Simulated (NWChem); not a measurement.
|  | SMILES | formula | geometry optimised at |
|---|---|---|---|
| A | [I][InH][I] | InHI2 | PBE-D3(BJ)/def2-SVP |
| B | [OH][Bi]([OH])[OH] | BiH3O3 | PBE0/def2-SVP |
| C | [Cd]([SeH])[CH3] | CH4CdSe | PBE0/def2-SVP |
| D | [CH3][Ag]<-[PH3] | CH6AgP | PBE-D3(BJ)/def2-SVP |

### Question
Rank by dipole moment, lowest first, as NWChem gives it at revPBE/def2-SVP; def2 core potentials past Kr. Flexible species stand in one conformer each, which need not be the lowest.

### Answer
B (0.67 D), A (1.58 D), C (1.93 D), D (5.03 D)
